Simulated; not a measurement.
Values are calculated unless marked as measured or tabulated.
All-electron atom: Ba II in [Kr] 4d10 5s2 5p5 6s2 (not the ground configuration).

Level of theory: Dirac Kohn-Sham, B86b exchange with PBE correlation, spin-unpolarised, spherical densities, finite nucleus; open shells fill j = l - 1/2 first; Fermi nuclear charge, rms radius 4.8378 fm (a radial shooting solver on a logarithmic mesh with Libxc functionals).

Energy parts (eV):
| part | energy |
|---|---|
| total | -221473.18 |
| kinetic | 236412.07 |
| electron-nucleus | -538010.76 |
| Hartree | 85531.14 |
| exchange-correlation | -5405.63 |

Orbitals (lengths in bohr, moments of r in powers of bohr; <r^-3> diverges for s and p1/2; r(90%) holds 90 % of the orbital's charge):
orbital  occ.  eigenvalue (eV)  r(90%)  <r^-3>
1s1/2       2        -37241.27  0.0461       -
2s1/2       2        -5893.435   0.170       -
2p1/2       2        -5552.230   0.151       -
2p3/2       4        -5170.413   0.159    6296
3s1/2       2        -1252.762   0.429       -
3p1/2       2        -1109.517   0.423       -
3p3/2       4        -1035.711   0.440    1247
3d3/2       4        -784.3745   0.415   202.6
3d5/2       6        -768.6430   0.420   185.5
4s1/2       2        -254.5264   0.969       -
4p1/2       2        -202.4412    1.01       -
4p3/2       4        -187.0545    1.05   260.8
4d3/2       4        -101.9632    1.20   34.41
4d5/2       6         -99.3445    1.21   31.23
5s1/2       2         -43.4160    2.31       -
5p1/2       2         -29.5445    2.63       -
5p3/2       3         -27.3191    2.75   37.56
5d3/2       0          -9.5369    4.26   2.659
5d5/2       0          -9.3378    4.32   2.396
6s1/2       2          -9.0086    5.76       -
6p1/2       0          -6.1636    6.88       -
6p3/2       0          -5.8689    7.10   5.045

The highest occupied level is 6s1/2 at -9.009 eV. The configuration is held as typed, so some empty levels lie below it. The electron density at the nucleus is 3.229e+05 e/bohr^3.

Cost: the run behind this took 0.13 s (wall time) on one thread (processor not recorded).
